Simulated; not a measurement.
Reactions of `C[SiH](O)[SiH2]O`.

Computed with an electronic-structure code on PBE0-D4/def2-TZVP structures; ΔE is electronic, products minus reactants. CCSD(T)/CBS is the MP2 limit (def2-TZVPP, def2-QZVPP) plus CCSD(T) − MP2 in def2-TZVPP, frozen cores. This one scheme is used for every species. def2 core potentials past Kr. For Br, W outer-core shells are correlated without core-valence functions, which leaves a few kJ/mol of doubt a bond. Scalar relativity is left out up to krypton. One conformer a species, not always the lowest.

Q: Order these by ΔE at CCSD(T)/CBS, lowest first. (Estimate.)
A. `C[SiH](O)[SiH2]O` → `C[SiH2]O` + `O[SiH]`
B. `C[SiH](O)[SiH2]O` + `[CH3][W](=[S])(=[S])[Cl]` → `C[SiH](Cl)[SiH2]O` + `[CH3][W]([OH])(=[S])=[S]`
C. `C[SiH](O)[SiH2]O` + `[OH][AlH2]` → `O[SiH2][O][AlH2]` + `C[SiH2]O`
D. `C[SiH](O)[SiH2]O` → `O[SiH2]C[SiH2]O`
E. `C[SiH](O)[SiH2]O` + `C=C[SiH](Cl)Br` → `C=C[SiH](O)[SiH2]O` + `C[SiH](Cl)Br`
F. `C[SiH](O)[SiH2]O` + `[F][Al]([SiH3])[SH]` → `C[S][Al]([F])[SiH3]` + `O[SiH2][SiH2]O`

A: C (-35.1 kcal/mol), D (-8.9 kcal/mol), E (+0.1 kcal/mol), B (+2.8 kcal/mol), F (+16.5 kcal/mol), A (+40.9 kcal/mol).

Largest T1 diagnostic: 0.022, for `[CH3][W]([OH])(=[S])=[S]`.

Wall-clock times of runs on species here: PBE0-D4/def2-TZVP vibrational analysis (10 runs), 6 s to 3 min each. They ran on 2 to 4 threads of various AMD EPYC, Arm Neoverse and Intel Xeon processors (where recorded). Some shared hosts; development build.
